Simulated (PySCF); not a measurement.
HOMO–LUMO gap of the Kohn–Sham levels of molecules with a metal or metalloid centre, at PBE and at CAM-B3LYP.

Values in eV, from PySCF. Where two bases are given, the first is that of PBE. CAM-B3LYP is a level with its own limits.

| system | basis | PBE | CAM-B3LYP | PBE − CAM-B3LYP |
|---|---|---|---|---|
| [CH3][Al]([CH3])[S][SiH3] singlet | def2-TZVP | 4.87 | 9.01 | -4.15 |
| Ge(H)(Cl)(Br)2 singlet | def2-TZVP | 4.59 | 9.10 | -4.50 |
| CB(C)C[SiH2]N singlet | def2-SVP | 4.37 | 9.36 | -4.99 |
| Ga(OH)3(OMe2) singlet | def2-TZVP | 5.62 | 10.66 | -5.04 |
| C[Si](O)(O)C[Si](O)(O)O singlet | def2-SVP | 6.74 | 11.27 | -4.53 |
| OB(O)[NH][Ge]([Cl])([Cl])[Cl] singlet | def2-TZVP | 4.43 | 9.39 | -4.96 |
| Si(H)(Vi)(NH2)2 singlet | def2-TZVP | 4.46 | 9.41 | -4.95 |
| Si(H)(Me)(Et)2 singlet | def2-SVP | 7.21 | 11.56 | -4.35 |
| C[SiH](C)O[SiH2][O][GeH3] singlet | def2-SVP | 6.12 | 10.82 | -4.70 |
| Si(Me)4 singlet | def2-SVP | 7.66 | 11.97 | -4.31 |
| Se(H)(F) singlet | def2-TZVP | 2.65 | 7.52 | -4.87 |
| Si(CF3)2(H)2 singlet | def2-TZVP | 7.12 | 12.05 | -4.93 |
| Te(SeH)(OSiH3) singlet | def2-TZVP | 2.66 | 6.90 | -4.24 |
| CB(C)/C=[CH]/[Ge]([Cl])([Cl])[Cl] singlet | def2-SVP | 4.49 | 9.12 | -4.62 |
| Si(Me)2(SMe)2 singlet | def2-SVP | 4.88 | 9.46 | -4.58 |
| [SiH3][SiH2][Ge]([Cl])([Cl])[Cl] singlet | def2-TZVP | 4.75 | 9.03 | -4.28 |
| Sn(OMe)3(SMe) singlet | def2-SVP | 2.87 | 7.46 | -4.58 |
| CB(C)S[Si](O)(O)O singlet | def2-SVP | 5.23 | 9.84 | -4.60 |
| Ga(H)(Et)(OMe) singlet | def2-TZVP | 4.63 | 9.15 | -4.52 |
| [SiH3]C[CH2][Ge]([Cl])([Cl])[Cl] singlet | def2-TZVP | 5.10 | 9.62 | -4.52 |
| Ge(H)2(Br)(OH) singlet | def2-TZVP | 5.72 | 10.27 | -4.55 |
| Zn(Me)(NMe2) singlet | def2-TZVP | 3.62 | 7.72 | -4.10 |
| [OH][Al]([OH])[Al]([OH])[OH] singlet | def2-TZVP | 5.42 | 9.57 | -4.15 |
| CSC[SiH2]c1cccs1 singlet | def2-SVP | 3.45 | 7.95 | -4.50 |

### Question
What do these rows say about the size and sign of the difference from CAM-B3LYP?

### Answer
The mean difference from CAM-B3LYP is -4.56 eV (median -4.54) and the mean absolute one 4.56 eV (median 4.54); PBE lies above in 0 and below in 24 of 24 cases. It is closest for Zn(Me)(NMe2) singlet (-4.10), [CH3][Al]([CH3])[S][SiH3] singlet (-4.15), [OH][Al]([OH])[Al]([OH])[OH] singlet (-4.15) and furthest off for Ga(OH)3(OMe2) singlet (-5.04), CB(C)C[SiH2]N singlet (-4.99), OB(O)[NH][Ge]([Cl])([Cl])[Cl] singlet (-4.96).
